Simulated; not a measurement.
Species: NH$_{4}$, net charge 0, doublet state. SMILES: N.[H]
Geometry from a B3LYP-D3(BJ)/def2-TZVP optimisation:
```xyz
5

N      0.1718     0.2172     0.1794
H     -0.2917    -0.4540     0.7796
H     -0.5334     0.6893    -0.3733
H      0.7830    -0.2884    -0.4502
H     -1.1605    -1.4673    -1.2118
```
Charge 0, spin multiplicity 2.

Parts of the frozen-core correlation energy in cc-pVDZ (hartree). Frozen orbitals: 1; correlated occupied orbitals by spin: 5 and 4; virtual: 28 and 29. UHF or UKS for open shells. Spin-orbit coupling is left out. Non-relativistic.

| term | value |
|---|---|
| reference (HF) | -56.69177 |
| MP2 opposite-spin | [?] |
| MP2 same-spin | [?] |
| CCSD correlation | -0.20432 |
| (T) | [?] |
| CCSDT minus CCSD(T) | -0.00031 |
| CCSDT(Q) minus CCSD(T) | -0.00065 |
| T1 diagnostic | 0.011 |
| largest doubles amplitude | 0.036 |
| <S^2> of the reference | 0.751 |

### Question
Fill in the missing entries.

### Answer

- MP2 opposite-spin, value: -0.14483
- MP2 same-spin, value: -0.04309
- (T), value: -0.00397
